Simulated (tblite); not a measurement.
Compound: C₇H₁₄Ge.
Cartesian coordinates in Å at the GFN2-xTB level; atoms count from 1:
```
atom  x, y, z in Å
C1     3.496    1.106   -0.107
C2     3.079   -0.140    0.030
C3     1.919   -0.550    0.859
Ge4    0.341   -1.049   -0.284
C5    -1.437   -1.120    0.628
C6    -1.726    0.315    0.141
C7    -3.177    0.560   -0.240
C8    -0.732    0.458   -1.031
H9     3.016    1.922    0.409
H10    4.334    1.363   -0.733
H11    3.579   -0.942   -0.500
H12    2.176   -1.413    1.474
H13    1.603    0.263    1.514
H14    0.716   -2.195   -1.228
H15   -1.515   -1.250    1.705
H16   -2.108   -1.833    0.151
H17   -1.445    1.019    0.929
H18   -3.312    1.578   -0.601
H19   -3.480   -0.128   -1.028
H20   -3.828    0.409    0.619
H21   -0.304    1.452   -1.133
H22   -1.205    0.194   -1.976
```

Calculated harmonic vibrations of the isolated species, GFN2-xTB (tblite), most abundant isotopes, no scaling. This tight-binding method is rough: wavenumbers can miss measured ones by several per cent, in bad cases by 10 to 20. Modes of hydrogen on germanium can be 10 to 20 % off. One conformer, not necessarily the lowest.

Harmonic wavenumbers (cm⁻¹): 25.9, 59.5, 61.0, 109.2, 145.5, 205.9, 224.9, 309.0, 359.4, 395.7, 433.4, 503.8, 507.8, 571.7, 592.5, 665.4, 677.1, 697.0, 777.1, 791.7, 867.4, 881.0, 948.3, 954.9, 978.0, 1009.3, 1011.3, 1042.3, 1089.7, 1114.0, 1151.4, 1171.3, 1176.2, 1182.9, 1204.3, 1291.0, 1297.7, 1324.0, 1406.5, 1410.9, 1437.0, 1452.1, 1457.4, 1501.2, 1503.4, 1705.3, 1786.6, 2933.7, 2958.5, 2972.7, 2979.5, 2984.1, 2994.9, 2999.3, 3017.5, 3019.3, 3025.1, 3041.2, 3095.7, 3125.2.

A = 3026, B = 793.4, C = 711.7 MHz; mass 172.031 u (most abundant isotopes); point group C1, symmetry number 1.

Problem. Zero-point energy?

Solution. Half the sum of the wavenumbers: 40308 cm⁻¹ = 482.19 kJ/mol.

Problem. Give the ideal-gas entropy at 273.15 K and 1 bar in the rigid-rotor, harmonic-oscillator model (classical rotation).

Solution. Translation 171.24, rotation 122.84, vibration 132.25: S = 426.3 J/(mol K).

Problem. And Cp and H(273.15 K) − H(0)?

Solution. Cp = 163.97 J/(mol K), of which vibrations give 130.71 (their classical limit is 60 R = 498.9); H(273.15 K) − H(0) = 27.16 kJ/mol without the zero-point energy, 18.07 from vibrations.

Problem. Which modes carry the vibrational entropy at 273.15 K?

Solution. 25.9 cm⁻¹: 24.88; 59.5 cm⁻¹: 18.00; 61.0 cm⁻¹: 17.79; 109.2 cm⁻¹: 13.03; 145.5 cm⁻¹: 10.73; 205.9 cm⁻¹: 8.04 J/(mol K); the other 54 give 39.80 together.

Problem. What must be added to the electronic energy to get the Gibbs energy at 273.15 K and 1 bar?

Solution. ZPE + [H(273.15 K) − H(0)] − T·S = 482.19 + 27.16 − 116.45 = 392.90 kJ/mol.

Hindered rotation and anharmonicity are outside this model. Other conformers, if any are populated, would add a mixing term that is left out. The structure is chiral; the term R ln 2 for an equal mix with its mirror image is left out.

The GFN2-xTB harmonic vibrations run behind this (22 atoms in its input) took 1.7 s on one thread of Arm Neoverse N1. The host was shared, so the time is rough.
